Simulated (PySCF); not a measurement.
Structure revision by computed shifts

A compound C5H9NSi gives the data below (simulated from a calculation) and was assigned the structure `N#CC/C=C/C[SiH3]`.

13C{1H} NMR (computed): δ 153.9 (CH2), 131.3 (C), 123.7 (C), -3.2 (CH3, 2C).

1H NMR (600 MHz, computed): δ 6.84 (br s, 1H), 6.63 (br s, 1H), 4.58 (sept, 1H), 0.38 (d, 6H).

- GIAO PBE0/pcSseg-1 shieldings
- GFN2-xTB geometry
- code: PySCF 2.14
- no solvent model, non-relativistic Hamiltonian, single conformer, equivalent nuclei averaged

Chemical shifts δ = σref − σ; TMS for 1H, 13C, all at this level.

Q: Compare with the shifts computed for the proposed structure, pairing carbons in order of shift.

A: Atoms are numbered as in `[N:1]#[C:2][CH2:3]/[CH:4]=[CH:5]/[CH2:6][SiH3:7]`. Hydrogens are named by the atom that carries them.

```
atom  computed for proposal  given list  difference
  C5                  142.4       153.9       -11.5
  C4                  126.1       131.3        -5.2
  C2                  121.7       123.7        -2.0
  C3                   22.8        -3.2       +26.0
  C6                   19.1        -3.2       +22.3
```

The rms difference is 16.4 ppm and the largest +26.0 ppm at C3 (allylic sp3 CH2). The proposal also would give 5 carbon signals, not 4. The carbon types in order of shift don't match either: CH, CH, C, CH2, CH2 for the proposal against CH2, C, C, CH3, CH3 in the data. The proposal doesn't fit.

Q: Which isomer fits?

A: SMILES N#CC(=C)[SiH](C)C.

- Carbon types of the structure: 2 × C, 1 × CH2, 2 × CH3, leaving 1 H on heteroatoms.
- δC 153.9: terminal =CH2 carbon; the olefinic region.
- δC 131.3: fully substituted alkene carbon; as expected for a trigonal carbon in a double bond.
- δC 123.7: nitrile carbon; this is the usual window of a C≡N carbon, which has no attached hydrogen.
- δH 0.38: hydrogen on a methyl carbon bonded to Si; an electropositive neighbour shields it, as in TMS itself.

This is the structure that produced the data.

Shifts are as computed. Against solution values, carbons near 30 ppm lie about +3 ppm off and those near 130 ppm about +5 ppm. Of 1211 compounds with measured shifts, 218 miss one by over three times the rms of a fit or turn the order of signals round; such compounds aren't used in these exercises. No couplings were computed; multiplicities are counted from neighbouring protons, with m where these are inequivalent, close in shift, in a saturated or five-membered ring or joined by F or P, and br s for small geminal =CH2 splittings.

Cost: of two timed runs behind this (PBE0/pcSseg-1 NMR shielding; inputs of 16 atoms), the shorter took 17 s of wall time and the longer 39 s, on one thread of AMD EPYC 9B45 or Intel Xeon at 2.7 GHz. The hosts were shared with other jobs, which can slow a run.
